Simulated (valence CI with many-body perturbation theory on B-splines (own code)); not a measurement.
Mt¹⁰³⁺: one-electron terms

Calculated by configuration interaction combined with many-body perturbation theory (CI+MBPT): four valence electrons over a frozen Dirac-Fock core [He], radial functions for each j: 11 s, 11 p, 10 d, 8 f, 5 g, 2 h, with the one-electron correlation potential Σ1 (screened to all orders), the two-electron term Σ2, the three-electron term Σ3, Breit, model QED; selected single and double excitations, second order for the rest, scaled by the run's own slope (own B-spline code, finite nucleus).

The last digits are not significant, and no measured levels were compared; by estimate large intervals hold to a few tenths of a per cent, small ones and those within an open d or f shell to about a per cent. Among the levels kept, up to 1400 cm⁻¹ of a level comes from second order outside the variational space, and about a tenth of that is noise between levels of different J, which matters for small intervals.

These are the spectroscopic orbitals of the CI (the correlating ones are not listed), shaped by the core and the other valence electrons. h is the expectation value of the core's Dirac-Fock operator, without the valence repulsion; Σ1 is computed up to l = 3 at one energy for each symmetry, that of its lowest orbital but kept below the first core excitation, so for empty shells it is not the orbital's own correlation shift; Breit and QED include the response of the core, and the two lowest orbitals of each symmetry also the frequency dependence of Breit exchange, which makes a step in that column.

```csv
Orbital,h (hartree),Σ1 (cm⁻¹),Breit (cm⁻¹),QED (cm⁻¹),⟨r⟩ (bohr)
2s1/2,-1877.4,-2476,533806,778147,0.04141
3s1/2,-786.08,-687,140938,217186,0.1017
4s1/2,-423.59,-273,53394,86339,0.1912
5s1/2,-263.24,-134,25977,42411,0.3095
6s1/2,-179,-75.3,14512,23813,0.4566
7s1/2,-129.47,-46.4,8908,14660,0.6325
2p1/2,-1865.8,-9915,1118157,178753,0.03225
3p1/2,-783.17,-2450,274036,37390,0.09305
4p1/2,-422.47,-949,98996,14156,0.1828
5p1/2,-262.7,-461,47696,6833,0.3014
6p1/2,-178.7,-258,26517,3806,0.4489
7p1/2,-129.28,-158,16234,2333,0.6252
2p3/2,-1492.6,-2408,202514,144779,0.04428
3p3/2,-671.93,-634,62008,38713,0.1108
4p3/2,-376.52,-255,40102,15672,0.2068
5p3/2,-239.63,-127,20299,7838,0.3317
6p3/2,-165.57,-72.5,11637,4465,0.4855
7p3/2,-121.12,-45.2,7278,2782,0.6678
3d3/2,-670.95,-252,7563,3192,0.09243
4d3/2,-376.1,-116,4264,2282,0.1886
5d3/2,-239.42,-61.3,1904,1351,0.3138
6d3/2,-165.44,-35.9,1153,832,0.4679
7d3/2,-121.04,-22.8,744,542,0.6506
3d5/2,-646.87,-165,2076,11546,0.09764
4d5/2,-365.81,-74.4,1193,5637,0.1951
5d5/2,-234.14,-39.1,588,3042,0.3216
6d5/2,-162.39,-22.9,359,1804,0.4772
7d5/2,-119.12,-14.5,233,1151,0.6613
4f5/2,-365.73,-16.0,40.4,-1094,0.1668
5f5/2,-234.1,-9.4,34.0,-497,0.2934
6f5/2,-162.37,-5.8,17.7,-266,0.4491
7f5/2,-119.11,-3.8,12.5,-159,0.6335
4f7/2,-360.97,-13.5,12.3,1162,0.1702
5f7/2,-231.64,-7.8,10.4,655,0.2974
6f7/2,-160.95,-4.8,5.3,398,0.4536
7f7/2,-118.21,-3.1,3.8,258,0.6386
5g7/2,-231.64,,0.2,-384,0.2590
6g7/2,-160.94,,0.2,-222,0.4153
7g7/2,-118.21,,0.1,-139,0.6005
5g9/2,-230.21,,0.0,307,0.2616
6g9/2,-160.11,,0.1,181,0.4182
7g9/2,-117.69,,0.0,115,0.6037
6h9/2,-160.11,,,,0.3701
6h11/2,-159.56,,,,0.3722
```

Among the shells of the start configuration 2s2 2p2, Σ1 is largest in size for 2p1/2, where it is 0.0024 % of h.

Lowest root of each symmetry, sizes in configuration state functions:

| J | Parity | Roots | Reference | Variational | Second order | Change by selected CI (cm⁻¹) | Change by second order (cm⁻¹) |
| --- | --- | --- | --- | --- | --- | --- | --- |
| 0 | even | 18 | 58 | 28663 | 34101 | -74706 | 0 |
| 1 | even | 30 | 134 | 31998 | 207326 | -48799 | -225 |
| 2 | even | 31 | 159 | 32000 | 344238 | -49258 | -417 |
| 3 | even | 19 | 128 | 32000 | 381148 | -43392 | -488 |
| 4 | even | 9 | 83 | 31993 | 257360 | -45652 | -212 |
| 5 | even | 3 | 44 | 27861 | 110979 | -25155 | -21 |
| 6 | even | 1 | 17 | 9118 | 46623 | -45313 | -4 |
| 0 | odd | 14 | 52 | 24992 | 28528 | -44557 | -2 |
| 1 | odd | 31 | 133 | 31998 | 203703 | -64157 | -226 |
| 2 | odd | 29 | 152 | 31996 | 344022 | -56436 | -393 |
| 3 | odd | 18 | 125 | 32000 | 381221 | -36260 | -687 |
| 4 | odd | 8 | 84 | 31996 | 257213 | -38678 | -181 |
| 5 | odd | 2 | 47 | 15751 | 88199 | -45353 | -6 |
| 6 | odd | 1 | 22 | 8935 | 47294 | -38303 | -3 |

Timing: the run behind this took 1.7 min (wall time) on one thread of Arm Neoverse V1. The host was shared with other jobs.
